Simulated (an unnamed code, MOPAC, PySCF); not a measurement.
Lewis adduct: BFH2 (SMILES BF) (first 4 atoms) with NH3 (SMILES N); geometry from B3LYP-D3(BJ)/def2-TZVP, rigid monomers moved along the line of their centres of mass till B1···N5 is 2.96 Å.
(charge 0, multiplicity 1):
| atom | x (Å) | y (Å) | z (Å) |
|---|---|---|---|
| B | -0.1265 | -0.3731 | 1.4373 |
| F | 0.9369 | 0.3792 | 0.9221 |
| H | -1.2210 | 0.0935 | 1.2095 |
| H | -0.0257 | -1.5662 | 1.2531 |
| N | -0.2053 | -0.3516 | 4.3998 |
| H | -0.2555 | 0.6318 | 4.6538 |
| H | 0.7019 | -0.7073 | 4.6907 |
| H | -0.9296 | -0.8556 | 4.9034 |

Interaction energies are E(AB) − E(A) − E(B) at the monomers' geometry in the complex; basis-set methods are counterpoise corrected. Rows marked so take none.

Frozen-core correlation. CBS(a, b) extrapolates the correlation energy as X⁻³ and adds the Hartree–Fock energy of set b. Rows in 3-21G, 6-31G* carry no dispersion term and start afresh at each structure (6-31G* with six Cartesian d functions). MP2/6-31G* freezes PySCF's default core. The state reached by AM1 isn't checked.

Programs: unnamed code (Gaussian orbitals); MOPAC for AM1 (differences of heats of formation); PySCF for 3-21G rows, 6-31G* rows, the dispersion terms.

Other levels give for the interaction energy: PBE/def2-TZVPPD -8.29; B3LYP/def2-TZVPPD -7.35; B3LYP-D3(BJ)/def2-TZVPPD -8.28; wB97M-V/def2-TZVPPD -8.14; MP2/CBS(aug-cc-pVDZ, aug-cc-pVTZ) + ΔCCSD(T)/aug-cc-pVDZ -7.70 kcal/mol.

Common cheap choices:

```csv
level,interaction energy (kcal/mol),"less -7.70 (MP2/CBS(aug-cc-pVDZ, aug-cc-pVTZ) + ΔCCSD(T)/aug-cc-pVDZ)"
AM1,-2.43,5.27
HF/3-21G (no counterpoise),-13.19,-5.48
HF/6-31G*,-8.42,-0.72
HF/6-31G* (no counterpoise),-9.15,-1.45
B3LYP/3-21G (no counterpoise),-14.74,-7.04
B3LYP/6-31G*,-8.63,-0.93
M06-2X/6-31G* (no counterpoise),-10.51,-2.80
MP2/6-31G* (no counterpoise),-10.02,-2.31
```

The unnamed code is a quantum-chemistry and plane-wave program.
